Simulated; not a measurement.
## One elementary step

Start structure (BSiH5OF2, closed shell), relaxed at PBE0-D4/def2-TZVP:

```json
{"atom": "B1", "x (Å)": "0.0358", "y (Å)": "0.7167", "z (Å)": "-1.6328"}
{"atom": "O2", "x (Å)": "1.1793", "y (Å)": "1.4236", "z (Å)": "-1.6727"}
{"atom": "F3", "x (Å)": "0.0796", "y (Å)": "-0.5939", "z (Å)": "-1.7760"}
{"atom": "F4", "x (Å)": "-1.1498", "y (Å)": "1.2905", "z (Å)": "-1.4704"}
{"atom": "H5", "x (Å)": "0.2114", "y (Å)": "0.2705", "z (Å)": "1.1020"}
{"atom": "Si6", "x (Å)": "-0.2408", "y (Å)": "-1.0486", "z (Å)": "1.6200"}
{"atom": "H7", "x (Å)": "1.0485", "y (Å)": "2.3677", "z (Å)": "-1.5568"}
{"atom": "H8", "x (Å)": "0.7705", "y (Å)": "-2.0797", "z (Å)": "1.2834"}
{"atom": "H9", "x (Å)": "-0.3877", "y (Å)": "-0.9520", "z (Å)": "3.0945"}
{"atom": "H10", "x (Å)": "-1.5469", "y (Å)": "-1.3949", "z (Å)": "1.0087"}
```

The step: BHOF₂ ([OH][B]([F])[F]) + SiH₄ → BSiH₃F₂ ([F][B]([F])[SiH3]) + H₂O; bonds formed: B1–Si6, O2–H5; bonds broken: B1–O2, H5–Si6. Computed with an electronic-structure code (basis: def2-TZVPP and def2-QZVPP); correlated methods freeze the cores. Extrapolation: Hartree–Fock as exp(−7.88 √X), correlation as X^−2.97. Energies below are by CCSD(T) at an estimated basis limit (MP2 extrapolated from triple and quadruple zeta, plus CCSD(T) − MP2 in triple zeta).

(1) What are the electronic barrier and the energy of the step, from the start structure to the end structure? (Judge from chemistry; the value comes from the calculation.)

T1 diagnostic: at most 0.013.

Results:

(1) The calculation gives: Barrier 2.667 eV; step energy 1.374 eV (uphill); reverse barrier, their difference, 1.294 eV. Barrier and step energy count from the start structure, the reverse barrier from the end structure.

The saddle point: One imaginary mode of 1347i cm⁻¹.
```csv
pair,start (Å),saddle (Å),end (Å)
B1–Si6,3.71,2.29,2.04
O2–H5,3.16,1.20,0.97
B1–O2,1.34,1.55,1.89
H5–Si6,1.49,1.93,3.67
```

Zero-point energy (harmonic, PBE0-D4): ZPE is 1.544 eV at the start and 1.500 eV at the saddle, so the barrier goes from 2.667 to 2.623 eV.

Labels in which every atom is bracketed show which atoms are joined, not bond orders.

For scale, one of the runs: CCSD(T)/def2-TZVPP, 236 basis functions, launched by `dft run in.yaml --threads 4 --pin off --events-out ev --progress --plain --max-ram 9574MiB`. The run took 33 s on 4 CPU threads of an Intel Xeon 6975P-C (shared host), with 4.9 GiB of host memory at its peak.
